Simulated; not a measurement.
Input (CCSD(T,core; 1s of Na to Cl frozen)/cc-pwCVTZ):
A basis named .json is the Basis Set Exchange file of that set.

Input:
```yaml
crystal:
  periodic: [false, false, false]
  atoms:
    - {symbol: P, position_ang: [-1.00461171, -0.37909113, -0.03250634]}
    - {symbol: P, position_ang: [1.00461171, 0.37909113, 0.03250634]}
    - {symbol: H, position_ang: [-1.59475521, 0.19172810, 1.11421367]}
    - {symbol: H, position_ang: [-1.58868246, 0.36373926, -1.07947105]}
    - {symbol: H, position_ang: [1.58868246, -0.36373926, 1.07947105]}
    - {symbol: H, position_ang: [1.59475521, -0.19172810, -1.11421367]}
basis:
  gaussian:
    orbitals: cc-pwCVTZ.json
total_charge: 1
magnetization: {spin_polarized: true, initial_magnetization: 1}
correlation: {method: ccsd_t, frozen_orbitals: {H: 0, P: 1}}
```

End of the output:

```
integrals: 0.89 GiB planned
986 factors; integrals over basis functions are off by at most 7.5e-4 eV
mean field: 0.56 GiB planned
mean field evaluation 1: about -18598.8713 eV, gradient 1.1e1 eV
mean field evaluation 2: about -18598.8785 eV, gradient 1.1e1 eV
mean field evaluation 4: about -18600.1676 eV, gradient 2.0e0 eV
mean field evaluation 8: about -18600.2524 eV, gradient 1.5e-1 eV
mean field evaluation 16: about -18599.9623 eV, gradient 4.2e0 eV
mean field evaluation 32: about -18596.8460 eV, gradient 1.2e0 eV
mean field -18600.25319276 eV, -683.5466971296 hartree, gradient 1.5e-6 eV, S^2 0.822274; 3 other end points of the search recorded, 0 dependent functions left out
determinant -18600.25319276 eV, -683.5466971296 hartree, with singles and doubles -18623.55886699 eV, -684.4031648603 hartree
determinant -18596.88065098 eV, -683.4227585050 hartree, with singles and doubles -18620.74905508 eV, -684.2999061773 hartree
2 core orbitals not correlated
reference -18600.25319276 eV, -683.5466971296 hartree; 15, 14 occupied and 157, 158 virtual orbitals, 986 factors
second order -21.95820225 eV of doubles, -0.00000000 eV of singles
coupled cluster: 1.68 GiB planned
cycle   1  -23.12839890 eV  change    -2.8e0 eV  update   2.3e-2
cycle   2  -23.16597988 eV  change   -3.8e-2 eV  update   4.7e-3
cycle   3  -23.16738421 eV  change   -1.4e-3 eV  update   1.8e-3
cycle   4  -23.16846952 eV  change   -1.1e-3 eV  update   6.9e-4
cycle   5  -23.16888430 eV  change   -4.1e-4 eV  update   3.5e-4
cycle   6  -23.16914577 eV  change   -2.6e-4 eV  update   1.3e-4
cycle   7  -23.16921356 eV  change   -6.8e-5 eV  update   5.9e-5
cycle   8  -23.16918618 eV  change    2.7e-5 eV  update   2.4e-5
cycle   9  -23.16917280 eV  change    1.3e-5 eV  update   9.8e-6
perturbative correction -0.53947283 eV, -0.0198252609 hartree
Total energy: -18623.96183839 eV, -684.4179737862 hartree
```
